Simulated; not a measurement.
Total energies of C₉H₂₈Si₁₃, a nanocrystal cut from zinc blende SiC (hydrogen-capped) from the program at PBE0-D4/def2-TZVP, gas phase (1 Eh = 27.2114 eV = 2625.5 kJ/mol). The reference geometry is relaxed at PBE-D4/def2-SVP.

```xyz
50

Si    0.056    0.404   -3.323
Si    2.024    2.113   -1.627
Si   -0.257   -2.650   -2.766
Si   -2.564   -0.679   -2.043
Si   -0.587    1.015   -0.341
Si   -3.215   -0.053    0.934
Si   -0.903   -2.017    0.227
Si   -1.245    1.655    2.631
Si    1.718   -0.933   -1.055
Si    3.702    0.786    0.643
Si    1.068   -0.307    1.924
Si    1.374    2.738    1.350
Si   -1.565   -1.392    3.218
C    -1.159   -1.055   -3.265
C     0.806    0.654   -1.595
C     2.757    2.345    0.110
C     0.473   -2.368   -1.036
C    -1.826   -0.435   -0.308
C     0.153    1.282    1.397
C    -2.453    0.190    2.657
C    -0.183   -1.738    1.963
C     2.457   -0.646    0.673
H     1.157    0.128   -4.317
H    -0.660    1.660   -3.753
H     1.304    3.366   -2.059
H     3.121    1.834   -2.625
H     0.840   -2.963   -3.753
H    -1.216   -3.814   -2.748
H    -3.299    0.570   -2.463
H    -3.554   -1.818   -2.016
H    -1.312    2.271   -0.764
H    -3.948    1.194    0.508
H    -4.203   -1.194    0.954
H    -1.874   -3.173    0.257
H    -1.964    2.916    2.219
H    -0.661    1.877    4.004
H     2.824   -1.231   -2.039
H     4.819    0.491   -0.327
H     4.310    0.982    2.010
H     1.658   -0.109    3.300
H     0.649    3.997    0.940
H     1.951    2.958    2.727
H    -2.532   -2.549    3.265
H    -0.986   -1.209    4.599
H    -1.600   -1.189   -4.279
H     3.463    3.206    0.083
H     1.009   -3.293   -0.722
H    -3.272    0.420    3.375
H     0.354   -2.664    2.272
H     2.990   -1.574    0.984
```

| state | geometry | energy (Eh) |
| --- | --- | --- |
| charge 0 singlet | reference | -4121.89550 |
| charge 1 doublet | reference | -4121.56891 |
| charge 1 doublet | relaxed at PBE-D4/def2-SVP | -4121.57411 |
| charge -1 doublet | reference | -4121.90029 |
| free Si atom (triplet) | – | -289.24943 |
| free C atom (triplet) | – | -37.80537 |
| free H atom (doublet) | – | -0.50104 |

Single mean-field runs in def2-TZVP are fitted with def2-universal-jkfit.

Question: Work out the vertical ionisation energy to the doublet.

Answer: E(charge 1 doublet) − E(charge 0 singlet) = -4121.56891 − (-4121.89550) = 0.32659 Eh = 8.89 eV. For comparison, −ε of the highest occupied level is 7.69 eV at this level, 1.20 eV less.

Question: Work out the vertical electron affinity, to the doublet.

Answer: E(charge 0 singlet) − E(charge -1 doublet) = -4121.89550 − (-4121.90029) = 0.00479 Eh = 0.13 eV. The basis lacks diffuse functions, which makes affinities too small.

Question: Give the fundamental gap IE − EA, the Mulliken electronegativity (IE + EA)/2 and the hardness (IE − EA)/2.

Answer: From the values in Eh: IE − EA = 0.32659 − 0.00479 = 0.32180 Eh = 8.76 eV; (IE + EA)/2 = 4.51 eV; (IE − EA)/2 = 4.38 eV. The HOMO–LUMO gap of the same run is 6.66 eV, 2.10 eV smaller than the fundamental gap.

Question: How much does the charge 1 doublet relax, and what is the adiabatic ionisation energy?

Answer: Relaxation: -4121.56891 − (-4121.57411) = 0.00520 Eh = 0.14 eV. Adiabatic ionisation energy: 0.32139 Eh = 8.75 eV, without zero-point energy. 

Question: What is the binding energy per atom against free atoms?

Answer: Atoms: 13 × (-289.24943) + 9 × (-37.80537) + 28 × (-0.50104) = -4114.52004 Eh. Binding: -4114.52004 − (-4121.89550) = 7.37546 Eh = 200.70 eV, or 4.01 eV for each of 50 atoms (no zero-point energy, no counterpoise term).

At PBE0-D4/def2-TZVP the highest occupied level of the charge -1 doublet lies above zero (up to 0.98 eV). By energy differences its removal costs 0.13 eV (vertical, to the charge 0 singlet, at PBE0-D4/def2-TZVP); self-interaction error and the lack of diffuse functions both raise the level.

Cost: 4 timed runs behind this (PBE0-D4/def2-TZVP single point; inputs of 50 atoms) took 19 s to 1.7 min of wall time each, on one NVIDIA H100 GPU, with 2 threads of AMD EPYC 7R13. Launch command: `dft run in.yaml --threads 2 --pin off --events-out ev --progress --plain --max-ram 32768MiB --backend cuda --devices 0, --max-vram 18GiB`. The hosts and some GPUs were shared, and the program was a development build.
